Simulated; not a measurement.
Ideal-gas functions of `CB(Cl)Cl` at 800 K and 1 bar, from a frequency run at PBE0-D4/def2-TZVP.

Molar mass 96.75 g/mol, point group Cs (symmetry number 1), electronic degeneracy 1, moments of inertia 83.811, 162.173, 242.904 u Å². Harmonic wavenumbers (cm⁻¹, unscaled): 44, 272, 284, 398, 548, 792, 838, 1040, 1113, 1335, 1436, 1454, 3038, 3115, 3158.

Use S(trans) = R[1.5 ln M + 2.5 ln T − 1.1517]; rotational temperatures θ = 24.2544 K / I; S(rot) = R[ln(√π/σ · √(T³/θAθBθC)) + 1.5]; for each mode x = 1.438777 ν̃/T, S = R[x/(eˣ − 1) − ln(1 − e⁻ˣ)] and H = RT x/(eˣ − 1); 1 cm⁻¹ = 0.0119627 kJ/mol; R = 8.31446 J/(mol·K).

By hand: the entropy, in J/(mol·K).

Translation 186.4. Rotation: θ = 0.2894, 0.1496, 0.0999 K, giving 123.2. Vibration, mode by mode: 29.41, 14.34, 13.99, 11.27, 8.76, 6.04, 5.65, 4.22, 3.81, 2.78, 2.41, 2.35, 0.23, 0.20, 0.19, in all 105.7. Electronic 0.0. Sum 415.3 J/(mol·K).

By hand: H − E and G − E in kJ/mol, counted from the electronic energy.

Zero-point energy ½ × 18865 × 0.0119627 = 112.8; thermal vibration 40.1; translation, rotation and pV give 4 RT = 26.6. H − E = 179.5 kJ/mol, and G − E = 179.5 − 800 × 415.3/1000 = -152.7 kJ/mol.

Vibration gives 25 % of the entropy, 29.4 J/(mol·K) of it from the mode under 150 cm⁻¹: soft modes count most, and the harmonic formula is weakest for them.

Wall-clock times of runs on this molecule (7 atoms): PBE0-D4/def2-TZVP relaxation, 51 s; PBE0-D4/def2-TZVP vibrational analysis, 52 s. They ran on 4 threads of Arm Neoverse V1. The hosts were shared, so the times are rough. The program was a development build.
